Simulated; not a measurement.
The numbers below are computed, except where a source is named.
Fm18+, 82 electrons, occupied as [Hg] 5f2 (the NIST ground configuration). Code: a radial shooting solver on a logarithmic mesh with Libxc functionals. Model: scalar-relativistic Kohn-Sham, PBEsol, spin-polarised, spherical densities, finite nucleus; open shells are filled with parallel spins first (spin-orbit coupling, left out, can overturn this in heavy ions); Fermi nuclear charge, rms radius 5.89 fm (estimated from 0.836 A^(1/3) + 0.57 fm).

Radial electron density D(r) = 4 pi r^2 rho(r):

```
   r/bohr * D(r) (the largest magnitude, 202, reaches the edge; | marks zero)
 0.001151 |          *
 0.001329 |            *
 0.001523 |              *
 0.001745 |                *
 0.002015 |                   *
 0.002309 |                      *
 0.002666 |                         *
 0.003055 |                            *
   0.0035 |                               *
 0.004042 |                                 *
  0.00463 |                                    *
 0.005305 |                                      *
 0.006127 |                                       *
 0.007019 |                                        *
 0.008106 |                                       *
 0.009287 |                                      *
  0.01064 |                                     *
  0.01229 |                                   *
  0.01408 |                                  *
  0.01626 |                                  *
  0.01863 |                                    *
  0.02134 |                                       *
  0.02465 |                                            *
  0.02824 |                                                 *
  0.03235 |                                                    *
  0.03736 |                                                      *
   0.0428 |                                                     *
  0.04943 |                                                 *
  0.05664 |                                             *
  0.06489 |                                           *
  0.07494 |                                            *
  0.08585 |                                                *
  0.09836 |                                                    *
   0.1136 |                                                    *
   0.1301 |                                               *
   0.1503 |                                       *
   0.1722 |                                  *
   0.1973 |                                  *
   0.2278 |                                     *
    0.261 |                                       *
   0.3015 |                                   *
   0.3454 |                           *
   0.3957 |                   *
    0.457 |              *
   0.5236 |             *
   0.5998 |            *
   0.6927 |          *
   0.7936 |       *
   0.9166 |    *
     1.05 |  *
    1.203 | *
    1.389 |*
    1.592 *
    1.824 *
    2.106 *
    2.413 *
    2.787 *
```

D(r) has 4 maxima, at r = 0.00719, 0.0374, 0.106, 0.255 bohr, and minima at 0.0150, 0.0659, 0.184 bohr, inside which lie 1.81, 10.71, 30.12 electrons.

Time and hardware: the run behind this needed 0.32 s on one thread (processor not recorded).
